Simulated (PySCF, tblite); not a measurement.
Complex of sulfur difluoride and bromide

A gas-phase complex of sulfur difluoride and bromide; charge -1, singlet. The structure comes from a short search (6 tight-binding starts) and was relaxed by PBE0-D3(BJ)/def2-TZVPD; another way of binding may lie lower. No frequency run checks that it is a minimum.

Parts: 1 = sulfur difluoride (FSF), atoms 1–3; 2 = bromide ([Br-]), atoms 4, charge -1.

Coordinates in Å:
```
F1     -1.083   -0.578    0.083
S2     -0.135    0.859    0.276
F3      0.823    0.373   -0.938
Br4     1.344    2.990    0.503
```

Contacts between parts, classed by geometry: S2···Br4 2.604 Å (short chalcogen bond, 178°).

Deforming the relaxed parts to their shape here costs 7.3 kcal/mol, which the interaction energies leave out.

Interaction energies are complex less parts, with the parts frozen as they stand in it; counterpoise-corrected, in kcal/mol (PySCF).

Task: Give the interaction energy at each level run.

Result: 
```tsv
level	interaction	superposition error removed
wB97M-D3(BJ)/def2-TZVPD	-24.24	-0.19
PBE0-D3(BJ)/def2-TZVPD	-29.67	-0.23
```

Task: What holds them together? Decompose the wB97M-D3(BJ)/def2-TZVPD energy: frozen parts, their antisymmetrised product, then relaxation.

Result: electrostatic -52.2, Pauli repulsion +72.6, orbital relaxation -43.7, dispersion correction -1.1 kcal/mol, which sum to the value before the counterpoise correction; the Pauli term holds the exchange-correlation of the frozen density too. Of the attraction, 54 % is electrostatic, 45 % is orbital relaxation, 1 % is dispersion correction.

The parts were also relaxed and run alone, at the levels used for the complex: shieldings by PBE0/aug-pcSseg-2; core levels by delta-SCF with SCAN, aug-pcX-2 on the ionised atom and aug-pcseg-1 elsewhere, spin-free X2C (2p3/2 is the spin-free 2p value less a third of a first-order spin-orbit splitting).

Task: What does binding change?

Result: 
| property | alone | in the complex | change |
| --- | --- | --- | --- |
| F1–S2 bond (Å) | 1.591 | 1.732 | +0.141 |
| shielding of S2 (ppm) | -916.2 | -629.7 | +286.4 |
| shielding of Br4 (ppm) | 3127.3 | 2281.9 | -845.4 |
| shielding of F1 (ppm) | 348.7 | 217.8 | -130.9 |
| F1 1s core level (eV) | 693.99 | 686.11 | -7.89 |
| S2 2p3/2 core level (eV) | 174.13 | 167.15 | -6.98 |
| F3 1s core level (eV) | 694.00 | 687.82 | -6.17 |

Shieldings and excitations lack spin-orbit coupling, which matters at and next to atoms heavier than Zn.

The 4 runs behind this took 110 s in all, one thread each of Intel Xeon Platinum 8375C on a shared host, launched as `OMP_NUM_THREADS=1 python cluster_run.py task.json out`.
